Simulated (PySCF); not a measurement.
## A survey of $^{29}$Si NMR shifts

Isolated molecule, one averaged value for each set of equivalent atoms, single conformer, no relativistic terms. GIAO PBE0/pcSseg-1 shieldings; coordinates at the GFN2-xTB level; PySCF 2.14.0 with density-fitted response routines.

Shieldings were converted by a linear fit to measured shifts: $^{29}$Si: δ = 279.94 − 0.822σ (rms 8.9 ppm, 72 shifts, 25.8 ppm with the 6 outliers that the fit left out vs TMS, solution or neat liquid). A few per cent of atoms miss by over 2 rms, more outside the fitted compound classes.

**Question.** Give the $^{29}$Si shifts of `CC1([Si@H](F)N[SiH3])CC1`, `C=C(F)C[Si@@](C)(N)[SiH3]`, `CC1(C)NC[Si@@H](F)[SiH2]1`, `N#CC[C@@H]1C[SiH2][SiH2]CO1`, `CN[C@@](C)([SiH2]C)C(F)(F)F`.

**Answer.** 
```
                                                       compound                                               environment  δ (ppm)
    [CH3:1][C:2]1([Si@H:3]([F:4])[NH:5][SiH3:6])[CH2:7][CH2:8]1                         Si3: silicon bonded to C, F, N, H    -14.2
    [CH3:1][C:2]1([Si@H:3]([F:4])[NH:5][SiH3:6])[CH2:7][CH2:8]1                             Si6: silicon bonded to N, 3 H    -54.8
  [CH2:1]=[C:2]([F:3])[CH2:4][Si@@:5]([CH3:6])([NH2:7])[SiH3:8]                         Si5: silicon bonded to 2 C, N, Si     -9.7
  [CH2:1]=[C:2]([F:3])[CH2:4][Si@@:5]([CH3:6])([NH2:7])[SiH3:8]                            Si8: silicon bonded to Si, 3 H   -105.4
   [CH3:1][C:2]1([CH3:3])[NH:4][CH2:5][Si@@H:6]([F:7])[SiH2:8]1  Si6: silicon bonded to C, F, Si, H, in a 5-membered ring     30.4
   [CH3:1][C:2]1([CH3:3])[NH:4][CH2:5][Si@@H:6]([F:7])[SiH2:8]1   Si8: silicon bonded to C, Si, 2 H, in a 5-membered ring    -64.5
[N:1]#[C:2][CH2:3][C@@H:4]1[CH2:5][SiH2:6][SiH2:7][CH2:8][O:9]1   Si6: silicon bonded to C, Si, 2 H, in a 6-membered ring    -77.0
[N:1]#[C:2][CH2:3][C@@H:4]1[CH2:5][SiH2:6][SiH2:7][CH2:8][O:9]1   Si7: silicon bonded to C, Si, 2 H, in a 6-membered ring    -86.0
                                    CN[C@@](C)([SiH2]C)C(F)(F)F                                silicon bonded to 2 C, 2 H    -30.5
```

Time and hardware: 5 timed runs behind this (PBE0/pcSseg-1 NMR shielding; inputs of 20 to 22 atoms) took 45 to 64 s of wall time each (median 52 s), on one thread of various Arm Neoverse processors. The hosts were shared, so the times are rough.
